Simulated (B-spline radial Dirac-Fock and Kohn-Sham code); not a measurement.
**Binding energies of Rf³⁺**

System: Rf³⁺, configuration [Rn] 5f14 7s1 (predicted ground configuration); nuclear rms radius 5.9532 fm (A = 267).

The computed values come from a radial atomic solver: relaxed Dirac-Fock hole states (ΔSCF) with Breit and QED corrections and a finite nucleus. Correlation energy is missing from these numbers. Energies are counted from the vacuum level. Subshells whose hole state is unreliable or did not converge are left out.

All terms are in eV, carry their sign (relaxation lowers the binding energy) and add up to the binding energy; ⟨r⟩ is the mean radius of the orbital in the initial state.

```
subshell  −ε (Koopmans)  relaxation    Breit      QED  binding energy  ⟨r⟩ (bohr)
       K       158099.1     -119.42  -744.69  -399.78        156835.3       0.011
      L1        31255.6      -71.73   -99.19   -72.06         31012.7       0.046
      L2        30262.8      -78.70  -164.89   -10.74         30008.5       0.037
      L3        23065.0      -69.48   -77.96   -10.42         22907.2       0.049
      M1         8307.3      -42.09   -20.77   -16.74          8227.7       0.121
      M2         7848.6      -44.09   -34.71    -3.01          7766.8       0.113
      M3         6124.0      -39.00   -15.36    -2.98          6066.7       0.134
      M4         5420.9      -43.26   -14.57     1.02          5364.1       0.115
      M5         5102.6      -41.71    -9.71     0.28          5051.4       0.121
      N1         2336.2      -21.38    -5.18    -4.65          2305.0       0.261
      N2         2119.4      -21.72    -8.75    -0.73          2088.2       0.258
      N3         1638.0      -19.00    -3.28    -0.76          1614.9       0.297
      N4         1299.8      -19.58    -2.72     0.31          1277.8       0.290
      N5         1216.1      -18.84    -1.49     0.12          1195.9       0.301
      N6          771.1      -20.19    -0.38     0.32           750.8       0.282
      N7          747.6      -19.79     0.18     0.24           728.2       0.287
      O1          594.0       -9.50    -1.29    -1.26           581.9       0.530
      O2          500.4       -9.15    -2.13    -0.16           488.9       0.544
      O3          372.8       -7.42    -0.65    -0.17           364.6       0.624
      O4          234.6       -6.57    -0.41     0.10           227.7       0.677
      O5          215.4       -6.09    -0.14     0.05           209.3       0.705
      O6          57.46       -4.04     0.10     0.07           53.58       0.911
      O7          54.25       -3.79     0.17     0.05           50.68       0.938
      P2          86.98       -1.71    -0.36    -0.02           84.89       1.254
      P3          63.77       -1.02    -0.08    -0.01           62.66       1.502
      Q1          30.70       -0.08    -0.03    -0.04           30.54       2.793
```

For the deepest level, K (1s), the Breit terms make up -0.475 % of the binding energy, QED -0.255 % and orbital relaxation -0.076 %.

Going to the tabulated ground configuration of the next ion removes an electron from Q1 (7s), computed at 30.54 eV. NIST lists 31.87 ± 0.04 eV as the ionisation energy of this species (theoretical), +1.33 eV from the computed value.
